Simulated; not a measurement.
A set of 12 reactions (group exchange), with CCSD(T)/CBS values in kJ/mol:

```tsv
reaction	ΔE
`[F][Sn][Cl]` + `CC(C)CCCl` → `C[CH](C)[Sn][F]` + `ClCCCl`	207.7
`B[CH]([GaH2])CO` + `C=CCI` → `BC(=C)CI` + `OC[CH2][GaH2]`	39.3
`F[CH](F)[InH2]` + `CC=O` → `C[C](=O)[InH2]` + `FCF`	-27.3
`FBC(F)Cl` + `C#CC=S` → `C#CBF` + `FC(Cl)C=S`	-39.1
`CB(F)[SiH2][AlH2]` + `COCS` → `[AlH2][CH2]OCS` + `CB(F)[SiH3]`	32.4
`ClB[SeH]` + CH₃OH → `OCBCl` + H₂Se	70.1
`[NH2][SbH][OH]` + `N=C(O)Br` → `[OH][SbH][Br]` + `N=C(N)O`	-151.8
`CC(C)S[SiH3]` + `O=[CH][SnH3]` → `O=[C]([SiH3])[SnH3]` + `CC(C)S`	68.4
`C[S][Ga]([CH3])[F]` + `C#CC#C` → `C#CC#CC` + `[CH3][Ga]([F])[SH]`	-45.2
`N#[C][SnH2][C]#N` + `[CH3][GeH2][CH3]` → `[CH3][GeH]([CH3])[C]#N` + `N#[C][SnH3]`	-23.0
`SCBCl` + CH₃SH → `SCCS` + `BCl`	35.7
`ClB[SeH]` + `BB` → `BBB[SeH]` + HCl	70.6
```

Calculated with an electronic-structure code (gas phase, PBE0-D4/def2-TZVP geometries, no zero-point term in ΔE). CCSD(T)/CBS adds triple-zeta CCSD(T) − MP2 to the extrapolated MP2 energy (def2 sets, frozen cores). This one scheme is used for every species. DFT in def2-TZVPP. B3LYP here is the variant with VWN-RPA as its local correlation; programs differ in this. Elements past krypton have def2 core potentials. For Br, Ga, Ge, I, In, Sb, Se, Sn outer-core shells are correlated without core-valence functions, which leaves a few kJ/mol of doubt a bond. Scalar relativity is left out up to krypton. Each species was taken in one conformer, which may not be the lowest. Close contacts that the SMILES don't draw, and that count in the energies: O···Ga 2.13 Å in `B[CH]([GaH2])CO`; Ga···O 2.21 Å in `OC[CH2][GaH2]`.

Question: Give the mean, mean absolute and largest difference (level minus CCSD(T)/CBS, kJ/mol) for: PBE-D4, PBE0-D4, ωB97X-V, ωB97M-V, B2PLYP, PBE0, B3LYP, HF/def2-TZVPP, MP2/def2-TZVPP, CCSD/def2-TZVPP, HF/def2-QZVPP, MP2/def2-QZVPP, HF/CBS(def2), MP2/CBS(def2). (An estimate is asked.)

Answer: The calculation gave: 
| level | mean | mean absolute | largest |
| --- | --- | --- | --- |
| PBE-D4 | 0.1 | 6.1 | 16.2 |
| PBE0-D4 | -0.3 | 5.9 | -12.0 |
| ωB97X-V | -0.8 | 3.8 | -7.7 |
| ωB97M-V | -0.9 | 4.2 | -9.0 |
| B2PLYP | -0.3 | 3.3 | -6.5 |
| PBE0 | -0.2 | 6.3 | -12.8 |
| B3LYP | -0.9 | 5.5 | 11.3 |
| HF/def2-TZVPP | -2.9 | 9.8 | -30.7 |
| MP2/def2-TZVPP | 0.9 | 3.9 | 8.4 |
| CCSD/def2-TZVPP | -0.8 | 1.9 | -4.8 |
| HF/def2-QZVPP | -3.0 | 10.0 | -30.8 |
| MP2/def2-QZVPP | 1.0 | 3.3 | 8.1 |
| HF/CBS(def2) | -3.0 | 10.1 | -30.8 |
| MP2/CBS(def2) | 1.1 | 3.0 | 8.4 |

The largest T1 diagnostic in the set is 0.018, for `C[C](=O)[InH2]` (customary mark 0.02).

CCSD(T)/CBS is a level of theory with its own doubt, and the functionals carry their triple-zeta basis error, so these figures describe this set and don't rank the functionals.

Wall-clock times of runs on species here (2 to 17 atoms): PBE-D4/def2-TZVPP single point (47 runs), 0.25 to 20 s each on 2 to 4 threads, plus one NVIDIA H100 GPU for 3 of the runs; B97M-V/def2-TZVPP single point (37 runs), 0.7 to 23 s each on 2 to 4 threads, plus one NVIDIA H100 GPU for one of the runs; CCSD(T)/def2-QZVPP single point (12 runs), 0.95 s to 1.9 min each on 2 to 4 threads, plus one NVIDIA H100 GPU for 5 of the runs; PBE0-D4/def2-TZVP vibrational analysis (36 runs), 1.5 s to 5.1 min each on 2 to 4 threads, plus one NVIDIA H100 GPU for one of the runs. They ran on various AMD EPYC, Arm Neoverse and Intel Xeon processors (where recorded). Some hosts and some GPUs were shared, so the times are rough. The program was a development build.
